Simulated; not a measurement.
All-electron atom: Cm III in [Hg] 5f(up 3.5, down 3.5) 7s2 6p(up 2.5, down 2.5) (fractional occupations, a model configuration). Method: scalar-relativistic Kohn-Sham, r2SCAN, spin-polarised, spherical densities, finite nucleus; meta-GGA in the generalised Kohn-Sham scheme; Fermi nuclear charge, rms radius 5.8153 fm; computed with a radial shooting solver on a logarithmic mesh with Libxc functionals.

Normalised radial functions P(r) = r R(r), r in bohr:

```
   r/bohr * 6s, o 6p, + 7s (the largest magnitude, 0.932, reaches the edge; | marks zero, & curves that meet)
0.0008369                             o+*
 0.001331                             o+ *
 0.002134                             o+ *
 0.003421                             |o+ *
 0.005441                             |o+ *
 0.008723                             |+o*
  0.01398                             &  o
  0.02224                         * + |    o
  0.03566                       *   + |    o
  0.05717                            *&
  0.09092                      o      |  +    *
   0.1458                           o |+*
   0.2337                 *      +    |        o
   0.3717                            o|  +   *
   0.5958               o             |   +        *
   0.9553      *             +        |          o
    1.519   *                       + |                          o
    2.436                      *      |            o   +
    3.905                             * o            +
     6.21                             &  +
    9.956                             &
```

6s: eigenvalue -76.852 eV, 5 radial nodes at r = 0.0142, 0.0591, 0.152, 0.333, 0.717 bohr, <r> = 1.34 bohr, 90 % of the charge inside 1.90 bohr. 6p: eigenvalue -45.620 eV, 4 radial nodes at r = 0.0562, 0.159, 0.364, 0.817 bohr, <r> = 1.64 bohr, 90 % of the charge inside 2.35 bohr. 7s: eigenvalue -18.258 eV, 6 radial nodes at r = 0.0142, 0.0590, 0.152, 0.331, 0.696, 1.58 bohr, <r> = 3.18 bohr, 90 % of the charge inside 4.50 bohr.

The run behind this needed 0.34 s on one thread (processor not recorded).
